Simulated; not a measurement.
Values are calculated unless marked as measured or tabulated.
Neutral livermorium, 116 electrons, occupied as [Rn] 5f14 6d10 7s2 7p3.5 7d0.5 (fractional occupations, a model configuration).

Level of theory: scalar-relativistic Kohn-Sham, LDA (Slater exchange, Perdew-Zunger correlation), spin-unpolarised, spherical densities, finite nucleus; Fermi nuclear charge, rms radius 6.12 fm (estimated from 0.836 A^(1/3) + 0.57 fm) (a radial shooting solver on a logarithmic mesh with Libxc functionals).

Energy parts (hartree):
| part | energy |
|---|---|
| total | -51620.4856 |
| kinetic | 70642.1802 |
| electron-nucleus | -139651.6523 |
| Hartree | 18095.6322 |
| exchange-correlation | -706.6457 |

Orbitals (lengths in bohr, moments of r in powers of bohr; r(90%) holds 90 % of the orbital's charge):
orbital,occ.,eigenvalue (hartree),<r^2>,r(90%)
1s,2,-7785.140,0.0001235,0.0176
2s,2,-1614.508,0.001786,0.0611
2p,6,-1180.109,0.001944,0.0654
3s,2,-436.8887,0.01173,0.149
3p,6,-321.6201,0.01457,0.168
3d,10,-256.8141,0.01255,0.160
4s,2,-127.4095,0.05231,0.308
4p,6,-90.17486,0.06807,0.353
4d,10,-65.58007,0.07359,0.372
4f,14,-43.43150,0.06586,0.363
5s,2,-34.59218,0.1986,0.592
5p,6,-22.03876,0.2724,0.696
5d,10,-12.94239,0.3461,0.794
6s,2,-7.12536,0.7863,1.18
5f,14,-4.71783,0.4732,0.955
6p,6,-3.56760,1.229,1.48
6d,10,-1.06441,2.242,2.06
7s,2,-0.88311,4.242,2.79
7p,3.5,-0.26999,9.793,4.34
7d,0.5,-0.01585,155.2,18.3

The highest occupied level is 7d at -0.431 eV. The electron density at the nucleus is 5.886e+07 e/bohr^3 (large components only). Summed over all electrons, <r^2> = 166.2 bohr^2, which gives a Langevin (diamagnetic) susceptibility term of -132 x 10^-6 cm^3/mol.

Run on one thread of a shared host, so times are rough (Arm Neoverse N1): 0.31 s of CPU time, 0.31 s wall, 17 iterations on 2440 mesh points.
